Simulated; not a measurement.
Values are calculated unless marked as measured or tabulated.
Species: neutral rubidium. Configuration: [Ar] 3d10 4p6 5s1 5p2 (not the ground configuration).

Level of theory: scalar-relativistic Kohn-Sham, PBE, spin-polarised, spherical densities, finite nucleus; open shells are filled with parallel spins first (spin-orbit coupling, left out, can overturn this in heavy ions); Fermi nuclear charge, rms radius 4.2036 fm (a radial shooting solver on a logarithmic mesh with Libxc functionals).

Energy parts (Ry):
| part | energy |
|---|---|
| total | -5956.96428 |
| kinetic | 6100.79112 |
| electron-nucleus | -14316.31242 |
| Hartree | 2458.59025 |
| exchange-correlation | -200.03323 |

Orbitals (lengths in bohr, moments of r in powers of bohr):
orbital,occ.,eigenvalue (Ry),<1/r>
1s up,1,-1106.276,37.88
1s down,1,-1106.273,37.88
2s up,1,-148.9065,8.433
2s down,1,-148.9047,8.433
2p up,3,-132.1533,8.240
2p down,3,-132.1509,8.240
3s up,1,-23.18789,2.810
3s down,1,-23.18419,2.810
3p up,3,-17.81191,2.656
3p down,3,-17.80778,2.656
3d up,5,-8.91985,2.395
3d down,5,-8.91511,2.396
4s up,0,-3.31883,0.9648
4s down,0,-3.30153,0.9648
4p up,3,-2.04670,0.8379
4p down,3,-2.02841,0.8394
5s up,1,-0.44642,0.3310
4d up,0,-0.40560,0.5188
4d down,0,-0.35597,0.5501
5p up,2,-0.22558,0.2670

The highest occupied level is 5p up at -3.069 eV. The configuration is held as typed, so some empty levels lie below it. The spin density at the nucleus is 7.457 e/bohr^3 (1s -0.002, 2s 0.026, 3s -0.006, 5s 7.439).

The calculation behind this took 0.19 s of wall time on one thread (processor not recorded).
